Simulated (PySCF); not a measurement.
Mean harmonic wavenumber (cm⁻¹) of eight silicon and germanium compounds: PBE-D3(BJ) beside PBE0-D3(BJ), computed with PySCF for isolated molecules in the bases named; differences from unrounded values. The eight are the first of their class met in an unordered collection, after screening for sound electronic states; none was chosen by its value. Each level has its own optimised geometry.

```csv
molecule,basis,PBE0-D3(BJ),PBE-D3(BJ),difference
"C3H8O2Si, SMILES C=C[Si@@H](O)OC",def2-SVP,1327,1281,-46
"C4H7FSi, SMILES F[C@]1([SiH3])C=CC1",def2-SVP,1248,1203,-45
"C3H10O2Si, SMILES O(CC)[Si@@H](C)O",def2-SVP,1367,___,___
"CH₆F₂Si₃, SMILES F[Si@@H]1C[Si@H](F)[SiH2]1",def2-SVP,986,___,___
"CH6FNOSi2, SMILES C1O[Si@H](N[SiH2]1)F",def2-SVP,1151,1108,-43
"GeH7NSi, SMILES N[SiH2][GeH3]",def2-SVP,1208,1169,-39
"Si(F)(NH2)3 (FH6N3Si), SMILES N[Si](N)(N)F",def2-SVP,1339,___,___
"1-hydroxysiletane (C₃H₈OSi), SMILES O[SiH]1CCC1",def2-SVP,1395,1350,-45
```

What belongs in the gaps? (An estimate is asked for; the answer gives what the named calculation found.)


- C3H10O2Si, SMILES O(CC)[Si@@H](C)O, PBE-D3(BJ): 1322
- C3H10O2Si, SMILES O(CC)[Si@@H](C)O, difference: -45
- CH₆F₂Si₃, SMILES F[Si@@H]1C[Si@H](F)[SiH2]1, PBE-D3(BJ): 951
- CH₆F₂Si₃, SMILES F[Si@@H]1C[Si@H](F)[SiH2]1, difference: -35
- Si(F)(NH2)3 (FH6N3Si), SMILES N[Si](N)(N)F, PBE-D3(BJ): 1297
- Si(F)(NH2)3 (FH6N3Si), SMILES N[Si](N)(N)F, difference: -42

PBE-D3(BJ) lies below PBE0-D3(BJ) in 8 and above it in 0 of the eight; the mean signed difference is -42 and the largest -46 cm⁻¹.
